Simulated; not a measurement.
Species: C19Si19H44 rod of 8 cages (charge 0, multiplicity 1).

Computed with PBE-D3(BJ)/def2-SVP run with an electronic-structure code. No frequencies were computed at this level.

Input:
```yaml
crystal:
  periodic: [false, false, false]
  atoms:
    - { symbol: Si, position_ang: [-1.596251, 0.534757, -0.518424] }
    - { symbol: C, position_ang: [-2.719508, -0.543318, 0.616836] }
    - { symbol: C, position_ang: [-0.548793, -0.516975, -1.598397] }
    - { symbol: C, position_ang: [-0.59262, 1.631514, 0.573528] }
    - { symbol: Si, position_ang: [-3.86384, -1.629808, -0.510498] }
    - { symbol: Si, position_ang: [-1.67139, -1.611729, -2.708034] }
    - { symbol: Si, position_ang: [-1.643652, -1.638036, 1.654004] }
    - { symbol: Si, position_ang: [0.541755, -1.641063, -0.519062] }
    - { symbol: Si, position_ang: [0.581174, 0.55701, -2.698354] }
    - { symbol: Si, position_ang: [0.547156, 0.565237, 1.694993] }
    - { symbol: Si, position_ang: [0.57627, 2.715146, -0.546838] }
    - { symbol: C, position_ang: [-2.7338, -2.687108, -1.596479] }
    - { symbol: C, position_ang: [-0.528643, -2.687578, 0.573056] }
    - { symbol: C, position_ang: [-0.571908, -0.534068, 2.7718] }
    - { symbol: C, position_ang: [1.613918, -0.558949, 0.579304] }
    - { symbol: C, position_ang: [1.603137, 1.610075, -1.610072] }
    - { symbol: Si, position_ang: [-1.658023, -3.814077, -0.48448] }
    - { symbol: Si, position_ang: [2.725046, 0.544486, -0.498317] }
    - { symbol: C, position_ang: [-4.884296, -2.690965, 0.579191] }
    - { symbol: C, position_ang: [-2.754377, -2.679319, 2.755994] }
    - { symbol: C, position_ang: [1.610649, 1.627362, 2.76259] }
    - { symbol: C, position_ang: [1.615938, 3.81317, 0.579438] }
    - { symbol: Si, position_ang: [-3.812057, -3.77743, -2.692694] }
    - { symbol: Si, position_ang: [-3.811336, -3.810259, 1.664754] }
    - { symbol: Si, position_ang: [2.717593, 2.723874, -2.705332] }
    - { symbol: Si, position_ang: [2.751848, 2.737468, 1.679696] }
    - { symbol: C, position_ang: [-2.737504, -4.923928, 0.558867] }
    - { symbol: C, position_ang: [3.804421, 1.650852, 0.604311] }
    - { symbol: Si, position_ang: [-5.960209, -3.827868, -0.510288] }
    - { symbol: Si, position_ang: [2.708015, 4.928332, -0.537345] }
    - { symbol: C, position_ang: [-4.89289, -4.920195, -1.622373] }
    - { symbol: C, position_ang: [3.829333, 3.825905, -1.627863] }
    - { symbol: Si, position_ang: [-3.851005, -5.983936, -0.478521] }
    - { symbol: Si, position_ang: [4.908817, 2.704894, -0.512016] }
    - { symbol: C, position_ang: [3.794949, 3.803676, 2.74063] }
    - { symbol: C, position_ang: [3.794957, 5.990266, 0.613031] }
    - { symbol: Si, position_ang: [4.926488, 4.879826, 1.712224] }
    - { symbol: C, position_ang: [6.015184, 3.83947, 0.590614] }
    - { symbol: H, position_ang: [-2.466737, 1.40935, -1.325465] }
    - { symbol: H, position_ang: [-3.320377, 0.078053, 1.187935] }
    - { symbol: H, position_ang: [-1.180371, 2.295844, 1.20725] }
    - { symbol: H, position_ang: [-4.649832, -0.77534, -1.381108] }
    - { symbol: H, position_ang: [-0.812136, -2.476433, -3.551818] }
    - { symbol: H, position_ang: [-2.440028, -0.815611, -3.498362] }
    - { symbol: H, position_ang: [1.435055, -2.465342, -1.377514] }
    - { symbol: H, position_ang: [1.376575, -0.264771, -3.566676] }
    - { symbol: H, position_ang: [-0.282076, 1.382742, -3.508137] }
    - { symbol: H, position_ang: [-0.314666, 3.5381, -1.357556] }
    - { symbol: H, position_ang: [0.111232, -3.340485, 1.23445] }
    - { symbol: H, position_ang: [-1.193671, 0.096698, 3.401058] }
    - { symbol: H, position_ang: [0.095732, -1.185308, 3.417521] }
    - { symbol: H, position_ang: [2.272833, -1.171512, 1.211931] }
    - { symbol: H, position_ang: [-0.83271, -4.634192, -1.374782] }
    - { symbol: H, position_ang: [3.596754, -0.295811, -1.346238] }
    - { symbol: H, position_ang: [-5.52218, -2.092943, 1.224302] }
    - { symbol: H, position_ang: [-3.403414, -2.040833, 3.431914] }
    - { symbol: H, position_ang: [-2.093289, -3.398304, 3.383705] }
    - { symbol: H, position_ang: [0.992713, 2.256813, 3.395762] }
    - { symbol: H, position_ang: [2.273198, 1.003918, 3.436797] }
    - { symbol: H, position_ang: [0.998743, 4.472211, 1.244533] }
    - { symbol: H, position_ang: [-2.925264, -4.619806, -3.556725] }
    - { symbol: H, position_ang: [-4.689637, -2.945662, -3.542217] }
    - { symbol: H, position_ang: [-4.625457, -4.661924, 2.522674] }
    - { symbol: H, position_ang: [3.564349, 1.880569, -3.523948] }
    - { symbol: H, position_ang: [1.879155, 3.598371, -3.565957] }
    - { symbol: H, position_ang: [-2.089845, -5.538637, 1.228885] }
    - { symbol: H, position_ang: [4.462812, 0.983699, 1.273547] }
    - { symbol: H, position_ang: [-6.86239, -3.000534, -1.343548] }
    - { symbol: H, position_ang: [-6.852971, -4.637328, 0.362627] }
    - { symbol: H, position_ang: [1.871751, 5.72601, -1.327345] }
    - { symbol: H, position_ang: [-5.545837, -5.516485, -2.257298] }
    - { symbol: H, position_ang: [4.468153, 4.446918, -2.236467] }
    - { symbol: H, position_ang: [-2.988617, -6.856646, -1.316797] }
    - { symbol: H, position_ang: [-4.661446, -6.860927, 0.338275] }
    - { symbol: H, position_ang: [5.76913, 1.871236, -1.350484] }
    - { symbol: H, position_ang: [3.175913, 4.448447, 3.412367] }
    - { symbol: H, position_ang: [4.492578, 3.149333, 3.425024] }
    - { symbol: H, position_ang: [3.152346, 6.640849, 1.236974] }
    - { symbol: H, position_ang: [4.477348, 6.642652, -0.095401] }
    - { symbol: H, position_ang: [5.769594, 5.731539, 2.491475] }
    - { symbol: H, position_ang: [6.645742, 3.151546, 1.216898] }
    - { symbol: H, position_ang: [6.634674, 4.465774, -0.071466] }
basis:
  gaussian: { orbitals: def2-svp }
hamiltonian:
  xc: pbe
  dispersion: d3bj
relax:
  max_steps: 150
  f_tol: 0.02
scf:
  lower_state_search: "off"
```

Output:

```
Functional definition: PBE
these checks for a lower state are left out or cut short: stability, starts, cluster_reference, orbital_swaps, neighbouring_geometries, increment
9278 factors; their error is unknown
mean field evaluation 1: about -169839.4507 eV, gradient 2.1e2 eV
mean field evaluation 2: about -169605.7457 eV, gradient 3.4e2 eV
mean field evaluation 4: about -169940.7567 eV, gradient 2.8e1 eV
mean field evaluation 8: about -169942.9327 eV, gradient 6.3e-1 eV
mean field evaluation 16: about -169942.2241 eV, gradient 1.2e-2 eV
mean field -169942.22412969 eV, -6245.2615457895 hartree, gradient 8.6e-6 eV, S^2 0.000000; 0 other end points of the search recorded, 0 dependent functions left out
reference -169942.22423089 eV, -6245.2615495085 hartree; 212, 212 occupied and 616, 616 virtual orbitals, 9278 factors
relax step   1: F+E_penalty+E_count = -169948.09263280 eV  Δ(F+E_penalty+E_count) = +0.000e0 eV  max|allowed force component| = 3.167e0 eV/Å  Δτ_max = 0.0000 Å  (24 SCF iters, accepted)
these checks for a lower state are left out or cut short: stability, starts, cluster_reference, orbital_swaps, neighbouring_geometries, increment
9278 factors; their error is unknown
mean field evaluation 32: about -169944.0779 eV, gradient 2.6e-3 eV
mean field -169944.07791403 eV, -6245.3296711074 hartree, gradient 2.8e-6 eV, S^2 0.000000; 0 other end points of the search recorded, 0 dependent functions left out
reference -169944.07801635 eV, -6245.3296748675 hartree; 212, 212 occupied and 616, 616 virtual orbitals, 9278 factors
relax step   2: F+E_penalty+E_count = -169949.84991732 eV  Δ(F+E_penalty+E_count) = -1.757e0 eV  max|allowed force component| = 8.938e-1 eV/Å  Δτ_max = 0.1780 Å  (21 SCF iters, accepted)
these checks for a lower state are left out or cut short: stability, starts, cluster_reference, orbital_swaps, neighbouring_geometries, increment
9278 factors; their error is unknown
mean field -169944.40138579 eV, -6245.3415584752 hartree, gradient 1.6e-6 eV, S^2 0.000000; 0 other end points of the search recorded, 0 dependent functions left out
reference -169944.40148861 eV, -6245.3415622539 hartree; 212, 212 occupied and 616, 616 virtual orbitals, 9278 factors
relax step   3: F+E_penalty+E_count = -169950.14946802 eV  Δ(F+E_penalty+E_count) = -2.996e-1 eV  max|allowed force component| = 7.208e-2 eV/Å  Δτ_max = 0.0781 Å  (20 SCF iters, accepted)
these checks for a lower state are left out or cut short: stability, starts, cluster_reference, orbital_swaps, neighbouring_geometries, increment
9278 factors; their error is unknown
mean field -169944.40217334 eV, -6245.3415874173 hartree, gradient 2.8e-6 eV, S^2 0.000000; 0 other end points of the search recorded, 0 dependent functions left out
reference -169944.40227615 eV, -6245.3415911952 hartree; 212, 212 occupied and 616, 616 virtual orbitals, 9278 factors
relax step   4: F+E_penalty+E_count = -169950.15271329 eV  Δ(F+E_penalty+E_count) = -3.245e-3 eV  max|allowed force component| = 1.174e-2 eV/Å  Δτ_max = 0.0202 Å  (21 SCF iters, accepted)
Total energy: -169950.15281609 eV, -6245.5529196403 hartree
Atom 0 at    -1.648992     0.549126    -0.479401 Å, force     0.000200     0.001247     0.002973 eV/Å
Atom 1 at    -2.741197    -0.578657     0.591352 Å, force    -0.002716     0.001287     0.000349 eV/Å
Atom 2 at    -0.554668    -0.545740    -1.591732 Å, force    -0.001682    -0.002556    -0.004289 eV/Å
Atom 3 at    -0.522567     1.636977     0.593542 Å, force     0.002272     0.002731    -0.000671 eV/Å
Atom 4 at    -3.862690    -1.661145    -0.491920 Å, force     0.004903     0.002737    -0.003183 eV/Å
Atom 5 at    -1.653487    -1.644769    -2.681514 Å, force     0.007143     0.006801    -0.000728 eV/Å
Atom 6 at    -1.665714    -1.658554     1.731707 Å, force    -0.002351    -0.001648    -0.000108 eV/Å
Atom 7 at     0.539807    -1.642190    -0.481002 Å, force    -0.000150     0.000512     0.003195 eV/Å
Atom 8 at     0.548558     0.554477    -2.678863 Å, force    -0.008395    -0.007124    -0.006169 eV/Å
Atom 9 at     0.556120     0.561261     1.734775 Å, force     0.000273    -0.001061    -0.007903 eV/Å
Atom 10 at     0.566364     2.759057    -0.486647 Å, force    -0.002364    -0.005225    -0.000043 eV/Å
Atom 11 at    -2.762827    -2.751501    -1.606018 Å, force    -0.003326    -0.003316    -0.007371 eV/Å
Atom 12 at    -0.587918    -2.734133     0.589095 Å, force    -0.000497    -0.002254     0.005566 eV/Å
Atom 13 at    -0.556054    -0.550231     2.793710 Å, force    -0.000449    -0.000430     0.005046 eV/Å
Atom 14 at     1.629530    -0.519555     0.593390 Å, force     0.002572     0.001483    -0.000539 eV/Å
Atom 15 at     1.654190     1.657078    -1.600371 Å, force     0.008594     0.005153    -0.001250 eV/Å
Atom 16 at    -1.672133    -3.853460    -0.494208 Å, force     0.001065     0.005690     0.001483 eV/Å
Atom 17 at     2.753771     0.566396    -0.486600 Å, force    -0.006550    -0.001307    -0.003052 eV/Å
Atom 18 at    -4.965844    -2.794513     0.567372 Å, force    -0.002205    -0.003178     0.002368 eV/Å
Atom 19 at    -2.783092    -2.775140     2.779372 Å, force    -0.000583    -0.001743     0.004574 eV/Å
Atom 20 at     1.671575     1.674990     2.784871 Å, force     0.001908     0.003106     0.004362 eV/Å
Atom 21 at     1.695879     3.854529     0.576161 Å, force     0.001001     0.004806    -0.001074 eV/Å
Atom 22 at    -3.854496    -3.841233    -2.714300 Å, force     0.009657     0.010838    -0.002061 eV/Å
Atom 23 at    -3.884748    -3.875790     1.699674 Å, force     0.006868     0.003820    -0.001488 eV/Å
Atom 24 at     2.752265     2.749139    -2.700807 Å, force    -0.011741    -0.008835    -0.002285 eV/Å
Atom 25 at     2.781319     2.780997     1.716680 Å, force    -0.005528    -0.003256    -0.002555 eV/Å
Atom 26 at    -2.803212    -4.956565     0.567372 Å, force    -0.004621    -0.002601    -0.001363 eV/Å
Atom 27 at     3.851838     1.692078     0.576978 Å, force     0.004673    -0.000402    -0.000900 eV/Å
Atom 28 at    -6.079105    -3.867436    -0.533328 Å, force    -0.001002     0.005121     0.003616 eV/Å
Atom 29 at     2.779694     4.978219    -0.509451 Å, force    -0.008953    -0.002799     0.003191 eV/Å
Atom 30 at    -4.949692    -4.942529    -1.618223 Å, force    -0.005906    -0.002540    -0.002280 eV/Å
Atom 31 at     3.845667     3.840121    -1.599678 Å, force     0.003064     0.003251    -0.001288 eV/Å
Atom 32 at    -3.873156    -6.071306    -0.534514 Å, force     0.009297     0.000376     0.003305 eV/Å
Atom 33 at     4.979722     2.771394    -0.507926 Å, force    -0.001061    -0.005117     0.000344 eV/Å
Atom 34 at     3.898387     3.893897     2.770906 Å, force     0.001617     0.001490     0.000294 eV/Å
Atom 35 at     3.892523     6.057456     0.584433 Å, force    -0.000113     0.002256    -0.000243 eV/Å
Atom 36 at     5.005912     4.998964     1.697180 Å, force     0.000647     0.000285     0.004120 eV/Å
Atom 37 at     6.061685     3.880614     0.586850 Å, force     0.001043     0.000217     0.000058 eV/Å
Atom 38 at    -2.523107     1.420415    -1.350050 Å, force     0.001481    -0.000462    -0.001991 eV/Å
Atom 39 at    -3.393326     0.070935     1.219914 Å, force    -0.000222    -0.000409     0.001526 eV/Å
Atom 40 at    -1.170819     2.290525     1.221995 Å, force    -0.002377    -0.000234     0.000351 eV/Å
Atom 41 at    -4.732189    -0.784541    -1.361997 Å, force    -0.001810    -0.003257    -0.000759 eV/Å
Atom 42 at    -0.789859    -2.509031    -3.566768 Å, force     0.002008    -0.000867     0.000370 eV/Å
Atom 43 at    -2.513949    -0.782062    -3.571325 Å, force    -0.002667     0.001608     0.001695 eV/Å
Atom 44 at     1.409528    -2.515424    -1.353850 Å, force     0.001035    -0.000714    -0.002529 eV/Å
Atom 45 at     1.406727    -0.312849    -3.566544 Å, force     0.002369    -0.001743     0.001681 eV/Å
Atom 46 at    -0.315699     1.414584    -3.567802 Å, force    -0.001155     0.001800     0.003607 eV/Å
Atom 47 at    -0.311462     3.625468    -1.359109 Å, force     0.001566     0.000260     0.000534 eV/Å
Atom 48 at     0.061406    -3.386983     1.217117 Å, force     0.000646    -0.002399     0.000521 eV/Å
Atom 49 at    -1.189426     0.082069     3.454297 Å, force     0.000275    -0.000644     0.000426 eV/Å
Atom 50 at     0.075697    -1.183682     3.454811 Å, force    -0.001014     0.001102    -0.001306 eV/Å
Atom 51 at     2.280733    -1.170580     1.221445 Å, force     0.000638    -0.000128    -0.000087 eV/Å
Atom 52 at    -0.798586    -4.723137    -1.367236 Å, force    -0.001524    -0.001058     0.001149 eV/Å
Atom 53 at     3.618296    -0.312193    -1.360120 Å, force    -0.000163    -0.000338     0.001320 eV/Å
Atom 54 at    -5.614382    -2.149335     1.202888 Å, force    -0.000207     0.001460    -0.000242 eV/Å
Atom 55 at    -3.420274    -2.147617     3.440502 Å, force     0.000251    -0.000491    -0.000241 eV/Å
Atom 56 at    -2.156218    -3.413495     3.440007 Å, force    -0.000325     0.000785    -0.000018 eV/Å
Atom 57 at     1.042802     2.312241     3.445155 Å, force     0.000296    -0.001974     0.000142 eV/Å
Atom 58 at     2.306461     1.045146     3.446303 Å, force    -0.000066    -0.000131     0.001439 eV/Å
Atom 59 at     1.046307     4.501127     1.210551 Å, force    -0.000326    -0.001346     0.000095 eV/Å
Atom 60 at    -2.985447    -4.693341    -3.605924 Å, force    -0.002243    -0.005436     0.002796 eV/Å
Atom 61 at    -4.714456    -2.970558    -3.596791 Å, force    -0.002643    -0.001237     0.000767 eV/Å
Atom 62 at    -4.762368    -4.753208     2.561592 Å, force     0.000876     0.000726    -0.000253 eV/Å
Atom 63 at     3.605319     1.876375    -3.588643 Å, force     0.003730     0.001208     0.002095 eV/Å
Atom 64 at     1.884785     3.603672    -3.592467 Å, force     0.001503     0.003795     0.003129 eV/Å
Atom 65 at    -2.155737    -5.603313     1.202373 Å, force    -0.000508    -0.001153     0.000060 eV/Å
Atom 66 at     4.495327     1.039710     1.211579 Å, force     0.000123    -0.000078     0.001446 eV/Å
Atom 67 at    -6.963001    -3.001052    -1.396293 Å, force     0.003380     0.001616    -0.001073 eV/Å
Atom 68 at    -6.972671    -4.737989     0.316192 Å, force     0.000008    -0.001518    -0.001714 eV/Å
Atom 69 at     1.905537     5.848463    -1.381757 Å, force     0.000309     0.000897    -0.001444 eV/Å
Atom 70 at    -5.583031    -5.575479    -2.279322 Å, force    -0.000351    -0.000702     0.000076 eV/Å
Atom 71 at     4.481015     4.472408    -2.260847 Å, force    -0.000613     0.001279    -0.000441 eV/Å
Atom 72 at    -3.002926    -6.951345    -1.397674 Å, force    -0.000948     0.002324    -0.001362 eV/Å
Atom 73 at    -4.742017    -6.968041     0.313086 Å, force    -0.003477    -0.001822    -0.001447 eV/Å
Atom 74 at     5.847732     1.894427    -1.379595 Å, force     0.001563    -0.000191    -0.000727 eV/Å
Atom 75 at     3.265909     4.523164     3.434808 Å, force    -0.001205     0.001215    -0.001465 eV/Å
Atom 76 at     4.527843     3.257743     3.431191 Å, force     0.000249    -0.000192     0.000051 eV/Å
Atom 77 at     3.258157     6.726126     1.206359 Å, force    -0.001267    -0.002891     0.000795 eV/Å
Atom 78 at     4.516073     6.712960    -0.061860 Å, force     0.002122     0.000895    -0.000456 eV/Å
Atom 79 at     5.882872     5.874788     2.562238 Å, force     0.001703     0.000269    -0.002252 eV/Å
Atom 80 at     6.725145     3.242733     1.210679 Å, force     0.000332    -0.000492     0.002077 eV/Å
Atom 81 at     6.722041     4.500399    -0.057957 Å, force     0.002041     0.002857    -0.002339 eV/Å
Dipole moment:     0.282633     0.281641     1.201538 e Å
Checks for a lower state left out: stability, starts, cluster_reference, orbital_swaps, neighbouring_geometries, increment
```

Cost: very roughly 10 core-minutes.
